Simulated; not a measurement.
Reactions of C$_{4}$H$_{10}$ (`CC(C)C`).

Program: an electronic-structure code. Geometries: PBE0-D4/def2-TZVP. ΔE: electronic, gas phase. CCSD(T)/CBS adds triple-zeta CCSD(T) − MP2 to the extrapolated MP2 energy (def2 sets, frozen cores). This one scheme is used for every species, atoms too. Open shells (•) are unrestricted, without spin–orbit coupling. Spin–orbit coupling would lower the free atoms: a little for Cl. Elements past krypton have def2 core potentials. For In, Se, Zr outer-core shells are correlated without core-valence functions, so the limit isn't a true one: a few kJ/mol of doubt a bond, and 10 to 20 or more in all where bonds break to atoms. Scalar relativity is left out up to krypton. One conformer a species, not always the lowest.

Order these by ΔE at CCSD(T)/CBS, lowest first. (Estimate.)
A. `CC(C)C` + `[OH]`• → `C[C](C)C`• + H₂O
B. `CC(C)C` + `[OH][InH][F]` → `CC(C)[O][InH][F]` + CH₄
C. `CC(C)C` + `CSC(O)=S` → `COC(=S)SC` + `CCC`
D. `CC(C)C` + `CC(C)B(O)O` → `COB(O)C(C)C` + `CCC`
E. `CC(C)C` + Cl• → `C[C](C)C`• + HCl
F. `CC(C)C` + `[SiH3][SeH]` → `C[Se][SiH3]` + `CCC`
G. `CC(C)C` + `[NH2][Zr]([Cl])([Cl])[Cl]` → `CC(C)[NH][Zr]([Cl])([Cl])[Cl]` + CH₄

A (-0.93 eV), E (-0.11 eV), G (+0.02 eV), F (+0.13 eV), B (+0.26 eV), C (+0.53 eV), D (+0.68 eV).

Largest T1 diagnostic: 0.017, for `[OH][InH][F]`.

Wall-clock times of runs on species here: PBE0-D4/def2-TZVP vibrational analysis (11 runs), 0.8 s to 5.7 min each. They ran on 2 to 4 threads of various AMD EPYC and Intel Xeon processors (where recorded), plus one NVIDIA H100 GPU for one of the runs. Some shared hosts and GPUs; development build.
